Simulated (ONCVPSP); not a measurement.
## Tm: ONCV pseudisation with PBEsol, scalar-relativistic reference atom.

```json
{"Element": "thulium", "Generator": "ONCVPSP 4.0.1", "Type": "optimised norm-conserving Vanderbilt (ONCV)", "Functional": "PBEsol", "Relativity": "scalar-relativistic", "Frozen core": "[Kr] 4d10", "Valence charge": "23", "Reference configuration": "4f12 5s2 5p6 5d1 6s2", "Partial waves": "5s+6s: rc 1.55 bohr, ncon 5, nbas 9, qcut 10.2 1/bohr, 3 projectors, debl 2.1 Ha; 5p: rc 1.90 bohr, ncon 4, nbas 9, qcut 7.6 1/bohr, 2 projectors, debl 0.7 Ha; 5d: rc 2.15 bohr, ncon 3, nbas 6, qcut 5.1 1/bohr, 2 projectors, debl 1.2 Ha; 4f: rc 1.05 bohr, ncon 4, nbas 9, qcut 13.6 1/bohr, 1 projector", "Local potential": "polynomial inside 1.05 bohr (lpopt 5, dvloc0 -1 Ha)", "Core correction": "Teter function, fcfact 2, rcfact 1.15"}
```

Does this generation succeed?

No. ONCVPSP 4.0.1 stopped with "ERROR pspot: first pseudo wave function has node, program will stop": the optimised pseudo-wave of the first projector has a node, so the radial equation cannot be inverted for a potential. It happened in the s channel.

Cost: the ONCVPSP run behind this lasted 0.29 s of wall time on one thread (processor not recorded).
